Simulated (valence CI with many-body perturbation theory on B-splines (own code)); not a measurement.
## Sensitivity of CI+MBPT for Ac⁷⁴⁺

Computed by relativistic CI+MBPT: five valence electrons over a frozen Dirac-Fock core [Ne], a basis of 6 s, 6 p, 5 d, 3 f, 1 g functions for each j, with the one-electron correlation potential Σ1, the two-electron term Σ2, the three-electron term Σ3, Breit, model QED; selected CI, second order for the rest, scaled by the run's own slope (own B-spline code, finite nucleus).

No measured spectrum was set against this ion. As an estimate, large intervals hold to a few tenths of a per cent, small ones and those within an open d or f shell to about a per cent. Among the levels kept, up to 810 cm⁻¹ of a level comes from second order outside the variational space, and about a tenth of that is noise between levels of different J, which matters for small intervals.

The reference run has the lowest level (3s^2 3p1/2^2 3p3/2) J=3/2 and an ionisation energy of 9445.10 eV. Its largest variational space holds 10000 state functions.

Levels are named by their leading jj configuration (3d3/2^4 stands for four electrons in 3d with j = 3/2), which in mixed levels can hold well under half, so a name can repeat and another be missing. Letters in brackets count levels of one name in rising energy.

Changed runs:
A. Breit term on → off; QED terms on → off; cutoff of virtual states (hartree) 15842 → 347000
B. scale of Σ1 1 → 1.1
C. size limit of the variational space 10000 → 1500; second order for the rest on → off
D. scale of Σ1 1 → 0 (bad on purpose)

Excitation energies of the reference run in cm⁻¹, and shifts in cm⁻¹:

```
                             Level  Reference        A      B      C      D
        (3s^2 3p1/2^2 3d3/2) J=3/2    2353320   +23415   -249   +559  +2487
        (3s^2 3p1/2^2 3d5/2) J=5/2    4036420   +57106    -47  +1956   +467
        (3s^2 3p1/2 3p3/2^2) J=3/2    6927030   +75308   +258  +1552  -2580
        (3s^2 3p1/2 3p3/2^2) J=5/2    7040770   +84600   +258  +1702  -2576
        (3s^2 3p1/2 3p3/2^2) J=1/2    7200520   +72498   +259   -225  -2585
        (3s 3p1/2^2 3p3/2^2) J=5/2    8843010   +89907   -1.9  +3428    +19
        (3s 3p1/2^2 3p3/2^2) J=3/2    9104780   +89428   +3.3  +2715    -33
        (3s 3p1/2^2 3p3/2^2) J=1/2    9157390   +81025   +0.7   +293   -7.5
(3s^2 3p1/2 3p3/2 3d3/2) J=5/2 [a]    9244450  +109074   +9.2  +2801    -94
(3s^2 3p1/2 3p3/2 3d3/2) J=1/2 [a]    9284820   +97329    +10   +136   -101
(3s^2 3p1/2 3p3/2 3d3/2) J=3/2 [a]    9297370  +102420   +7.4  +2618    -73
    (3s^2 3p1/2 3p3/2 3d3/2) J=7/2    9365750  +118822    +10  +2470   -104
            Ionisation energy (eV)    9445.10   +11.08  +0.10  -0.43  -0.98
```

Run times: 5 timed runs behind this took 14 to 30 s of wall time each (median 30 s), on one thread of Arm Neoverse N1. The hosts were shared with other jobs.
